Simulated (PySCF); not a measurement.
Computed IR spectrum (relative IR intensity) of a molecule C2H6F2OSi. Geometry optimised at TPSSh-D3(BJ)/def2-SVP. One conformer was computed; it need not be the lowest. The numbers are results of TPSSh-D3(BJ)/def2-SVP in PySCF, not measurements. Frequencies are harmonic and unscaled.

Lines under 2 % of the strongest are left out, and lines within 2 cm⁻¹ are merged.

```
ν (cm⁻¹)  relative intensity
--------  ------------------
80                       6.0
146                      6.3
224                      6.8
288                       25
319                       17
334                       40
615                      8.0
682                       17
739                       21
773                       18
883                       77
928                      100
1030                      35
1054                      42
1147                      22
1223                     3.3
1377                      19
1456                     2.1
1470                     2.9
2271                      73
2976                      17
3031                      11
3077                     5.9
3089                      10
3776                      16
```

**Question.** Which structure fits?
A. OC[Si@H](F)CF
B. C[C@@H](F)[Si@@H](O)F
C. FC(F)CO[SiH3]
D. OCC(F)(F)[SiH3]

**Answer.** A, OC[Si@H](F)CF
